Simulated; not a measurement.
`C=CC(=C)C` + `BNC` → `BN(C)C=C` + `C=CC`  (substitution at a C–C bond)

Gas-phase electronic energies from the program, PBE0-D4/def2-TZVP geometries. CCSD(T)/CBS adds triple-zeta CCSD(T) − MP2 to the extrapolated MP2 energy (def2 sets, frozen cores). Functionals use def2-TZVPP. B3LYP here is the variant with VWN-RPA as its local correlation; programs differ in this. HSE06 is defined as in plane-wave codes. One conformer a species, not always the lowest.

`C=CC(=C)C`:

Cartesian coordinates in Å:
```
C -0.752 1.555 -0.990
C -0.927 0.285 -0.628
C -0.002 -0.503 0.181
C -0.299 -1.772 0.475
C 1.259 0.143 0.660
H -1.488 2.071 -1.593
H 0.126 2.121 -0.699
H -1.826 -0.235 -0.948
H -1.216 -2.230 0.122
H 0.364 -2.387 1.073
H 1.855 -0.554 1.249
H 1.041 1.018 1.279
H 1.866 0.489 -0.181
```

`BNC`:

```xyz
9

B    -0.396    0.097   -1.348
N    -0.320   -0.412   -0.064
C     0.447    0.123    1.037
H     0.224    1.086   -1.618
H    -1.082   -0.467   -2.152
H    -0.841   -1.244    0.167
H     0.974    1.015    0.701
H    -0.196    0.399    1.878
H     1.188   -0.598    1.398
```

`BN(C)C=C`:

```xyz
13

B    -1.500   -0.048    1.159
N    -0.405   -0.095    0.290
C     0.009   -1.318   -0.367
C     0.348    1.045    0.013
C     1.404    1.118   -0.793
H    -1.783    0.997    1.665
H    -2.117   -1.050    1.368
H     1.035   -1.578   -0.090
H    -0.030   -1.205   -1.454
H    -0.656   -2.125   -0.068
H    -0.011    1.925    0.534
H     1.798    0.267   -1.333
H     1.906    2.066   -0.926
```

`C=CC`:

Cartesian coordinates in Å:
```
C -1.229 0.049 -0.637
C -0.229 -0.492 0.044
C 1.018 0.219 0.443
H -1.200 1.086 -0.959
H -2.113 -0.522 -0.897
H -0.304 -1.535 0.345
H 1.142 0.214 1.531
H 1.902 -0.275 0.027
H 1.013 1.256 0.103
```

| level | ΔE (eV) |
| --- | --- |
| HSE06-D4 | 0.26 |
| BHLYP-D4 | 0.25 |
| ωB97X-V | 0.23 |
| ωB97M-V | 0.24 |
| PBE | 0.26 |
| PBE0 | 0.26 |
| B3LYP | 0.26 |
| SCS-MP2/def2-QZVPP | 0.27 |

What does CCSD(T)/CBS give? (Best estimate.)

The calculation gave: +0.26 eV. The listed levels differ from it by 0.00, -0.01, -0.03, -0.02, 0.00, 0.00, 0.00, 0.01 eV.

Largest T1 diagnostic among the species: 0.013.

Leaving LDA and LC-ωPBE aside and taking each functional with its dispersion term where it has one, the values, not all of them listed here, spread over 0.06 eV, from ωB97X-V to B97M-V. LDA lies −0.04 eV from PBE without D4.

CCSD(T)/CBS has its own doubt, a few kJ/mol and more with outer-core shells, so smaller differences from it don't rank the levels.

Wall-clock times of runs on species here (9 to 13 atoms): LC-wPBE/def2-TZVPP single point (2 runs), 0.85 to 2.5 s each on 4 threads; BHLYP-D4/def2-TZVPP single point (4 runs), 0.85 to 2.9 s each on 2 to 4 threads; B97M-V/def2-TZVPP single point (4 runs), 2.5 to 9 s each on 2 to 4 threads; wB97M-V/def2-TZVPP single point (4 runs), 3 to 11 s each on 2 to 4 threads; PBE0-D4/def2-TZVP relaxation (4 runs), 4.7 to 20 s each on 2 to 4 threads; PBE0-D4/def2-TZVP vibrational analysis (4 runs), 28 s to 2.7 min each on 2 to 4 threads. They ran on various Arm Neoverse and Intel Xeon processors (where recorded). Some hosts were shared with other jobs. The program was a development build.
